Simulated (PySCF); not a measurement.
Isomers of C2H4BN. Gas-phase values, no solvent. One relaxed conformer stands for each flexible species; it need not be the lowest. Strings in code marks are SMILES.

A: `N(C#C)B`
B: `NC1=CB1`
C: `[H]/N=C\C=B`
D: `[H]/B=C/N=C`
E: `BC#CN`
F: `CBC#N`

Task: Put the candidates in order of LUMO, lowest first, for PySCF with PBE-D3(BJ)/def2-TZVP // CAM-B3LYP-D3(BJ)/def2-TZVP.

Result: F (-3.64 eV), C (-3.13 eV), D (-2.97 eV), E (-2.04 eV), A (-1.64 eV), B (-0.30 eV)
